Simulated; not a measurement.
Isolated molecules relaxed with PBE0-D4/def2-TZVP; ΔE leaves out vibrations. CBS: MP2 limit from def2 TZ/QZ plus the TZ coupled-cluster correction, frozen cores. This one scheme is used for every species. Double bonds are as drawn, so ΔE can hold a change between cis and trans. DFT in def2-TZVPP. B3LYP here is the variant with VWN-RPA as its local correlation; programs differ in this. HSE06 is defined as in plane-wave codes. One conformer a species, not always the lowest.

`O=C(/C=C(\O)c1ccccc1)C(F)(F)F` + HCl → `Clc1ccccc1` + `O=C(/C=C/O)C(F)(F)F`  (substitution at a C–C bond)

```tsv
level	ΔE (kcal/mol)	difference from CCSD(T)/CBS
r2SCAN-D4	6.8	-0.8
B3LYP-D4	6.7	-0.9
BHLYP-D4	7.0	-0.6
ωB97X-V	5.8	-1.8
r2SCAN	6.0	-1.6
HSE06	4.9	-2.7
BHLYP	4.8	-2.8
LC-ωPBE	4.1	-3.5
MP2/def2-TZVPP	8.6	1.0
CCSD/CBS(def2)	6.8	-0.8
CCSD(T)/CBS	7.6	0
```

Largest T1 diagnostic among the species: 0.015.

At CCSD(T), def2-SVP lies +2.3 kcal/mol from the extrapolated value and def2-TZVPP +0.7 kcal/mol. From PBE to PBE0 (25 % exact exchange), in def2-TZVPP and without D4, ΔE moves by +0.8 kcal/mol. Leaving LDA and LC-ωPBE aside and taking each functional with its dispersion term where it has one, the values, not all of them listed here, spread over 2.3 kcal/mol, from B2PLYP to B97M-V. LDA lies +4.4 kcal/mol from PBE without D4.

CCSD(T)/CBS has its own doubt, a few kJ/mol and more with outer-core shells, so smaller differences from it don't rank the levels.

Wall-clock times of runs on species here (2 to 22 atoms): PBE0-D4/def2-TZVPP single point (4 runs), 0.2 to 9 s each on 2 to 11 threads, plus one NVIDIA H100 GPU for 3 of the runs; PBE0-D4/def2-TZVP vibrational analysis (3 runs), 1.5 s to 2.3 min each on 2 threads, plus one NVIDIA H100 GPU for 2 of the runs. The processor was AMD EPYC 7R13 (where recorded). Some hosts and some GPUs were shared, and the program was a development build.
